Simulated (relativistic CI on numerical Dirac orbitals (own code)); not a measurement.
Hyperfine structure of Pa XXIV, mass number 231

Calculated at this level of theory: Dirac-Coulomb-Breit CI, orbitals from a KLI potential per configuration, QED by a radiative potential, unscaled Slater integrals (own radial code, finite nucleus).

Configurations in the expansion (outside the closed core [Kr] 4d10 4f14): 5s2 5p6, 5s2 5p5 5d, 5s 5p6 5d, 5s2 5p5 5f, 5s 5p6 5f, 5s2 5p5 5g, 5s2 5p5 6s, 5s 5p6 5g, 5s2 5p5 6p, 5p6 5d2, 5p5 5d3, 5p5 5d2 5f, 5p5 5d2 5g, 5p5 5d2 6s. Double excitations out of closed p, d and f shells are left out; levels of such configurations are missing from the list, as are those of other unlisted configurations, and high levels can miss mixing partners. These lack a partner that the ground configuration has and come out too high: 5s2 5p5 6p.

Nuclear spin I = 3/2, μ = 1.99 μN, Q = -1.72 b (tables of Stone and Pyykkö). The electronic factors are computed for point nuclear moments, without core polarisation or the Bohr-Weisskopf and QED corrections.

```tsv
Level	E (cm⁻¹)	A (GHz)	B (GHz)
5s2 5p5 5d 3P°_1	772329	21.65	-27.5
5s2 5p5 5d 3F°_3	787426	26.78	87.2
5s2 5p5 5d 3D°_2	793869	26.5	7.68
5s2 5p5 5d 3F°_4	852416	17.85	84.8
5s2 5p5 5d 3D°_3	891350	15.27	-34.6
5s2 5p5 5d 3F°_2	1260575	138.3	-24.2
5s2 5p5 5d 1P°_1	1361900	-101.9	-4.74
5s 5p6 5d 3D_1	1767605	-198.3	0.578
```

Levels with J = 0, under 50 % of one LS term, or S terms without an open s electron are left out. Small factors come from cancelling terms and can be off by tens of per cent or more.

At this charge energies of transitions that change n are usually good to better than 1 %, and those within a shell (Δn = 0) to a few per cent.

(1) Give the hyperfine levels of 5s2 5p5 5d 3F°_2 relative to its centre of gravity.

Results:

(1) With K = F(F + 1) − I(I + 1) − J(J + 1), E = AK/2 + B[¾K(K + 1) − I(I + 1)J(J + 1)]/[2I(2I − 1)J(2J − 1)]: F = 1/2: -643.7, F = 3/2: -415, F = 5/2: -54.07, F = 7/2: 409 GHz.

LS names give the leading component of a level, which can be under half, so a name can repeat, a term be missing and a line seem to break the LS rules.

Cost: the run behind this took 2.3 s on one thread of Arm Neoverse N1. The host was shared with other jobs.
